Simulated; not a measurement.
The input:
Input:
```yaml
crystal:
  periodic: [false, false, false]
  atoms:
    - {symbol: Si, position_ang: [0.01894810, -0.00753804, 1.34261774]}
    - {symbol: Si, position_ang: [-0.01894810, 0.00753804, -1.34261774]}
    - {symbol: H, position_ang: [0.04238232, 1.42341562, 1.61366679]}
    - {symbol: H, position_ang: [-1.22761254, -0.70825227, 1.61962187]}
    - {symbol: H, position_ang: [1.25322158, -0.74221207, 1.58441968]}
    - {symbol: H, position_ang: [-0.01132274, -1.42350399, -1.61410563]}
    - {symbol: H, position_ang: [-1.26883003, 0.71535561, -1.58435019]}
    - {symbol: H, position_ang: [1.21216140, 0.73519710, -1.61925253]}
basis:
  gaussian:
    orbitals: STO-3G
total_charge: 1
magnetization: {spin_polarized: true, initial_magnetization: 1}
correlation: {method: ccsd_t}
```

What is the computed coupled-cluster correlation energy (without the perturbative part) (CCSD(T)/STO-3G)?

-0.1144 Eh

Give the total energy at the level CCSD(T)/STO-3G.

-574.545068 Ha

Estimate the number of basis functions that CCSD(T)/STO-3G returns for this input.

24

What is the computed SCF-reference <S^2> (CCSD(T)/STO-3G)?

0.752
